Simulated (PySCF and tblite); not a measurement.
The numbers below are computed, except where a source is named.
C4H8O2S, numbered as in [CH3:1][O:2]/[CH:3]=[CH:4]/[S@:5]([CH3:6])=[O:7].

Free energies: B3LYP-D3(BJ)/def2-SVP (IEF-PCM, methanol) on GFN2-xTB structures plus GFN2-xTB thermal terms, symmetry and mirror images included. Conformers within 2.5 kcal/mol (GFN2-xTB free energy) were kept, 6 at most. Codes: tblite and PySCF.

An NOE distance is ⟨r⁻⁶⟩^(−1/6) over all pairs of like atoms and, for the average, over conformers.

Torsions listed: C1–O2–C3–C4, C3–C4–S5–O7.

| conformer | shape | weight % |
| --- | --- | --- |
| 1 | -1°, 1° | 84.7 |
| 2 | 180°, 3° | 10.0 |
| 3 | 2°, 158° | 5.3 |

**Question.** Which H–H contacts under 3.5 Å would NOEs report (pairs on one atom left out) at 298.15 K?

**Answer.** 
| pair | in 1 (Å) | in 2 (Å) | in 3 (Å) | average (Å) |
| --- | --- | --- | --- | --- |
| H1 ··· H4 | 2.65 | 4.57 | 2.61 | 2.70 |
| H3 ··· H4 | 3.08 | 3.07 | 3.09 | 3.08 |
| H4 ··· H6 | 3.14 | 3.13 | 3.30 | 3.14 |
| H1 ··· H3 | 3.75 | 2.67 | 3.75 | 3.44 |

Longer pairs under the limit may be missing.

**Question.** In a model where alignment follows shape alone (order matrix 0.0005 × (3G/tr G − 1)/2, G the second moments of the atom positions; splitting J + 2D), what are the one-bond C–H dipolar couplings D?

**Answer.** H1 0.1 Hz (-0.1 in conformer 1), H3 1.8 Hz (1.5 in conformer 1), H4 2.7 Hz (2.5 in conformer 1), H6 -0.6 Hz (-0.6 in conformer 1).

The minima are those of GFN2-xTB; planar forms about aryl–S or allylic bonds may be saddles in DFT.


Conformer gaps in def2-SVP on xTB geometries can be 2 kcal/mol too large for S=O, P=O and other polar bonds.

Run time: the calculation behind this (15 atoms in its input) needed 70 s (wall time) on one thread of Arm Neoverse V2. The host was shared with other jobs, which can slow a run.
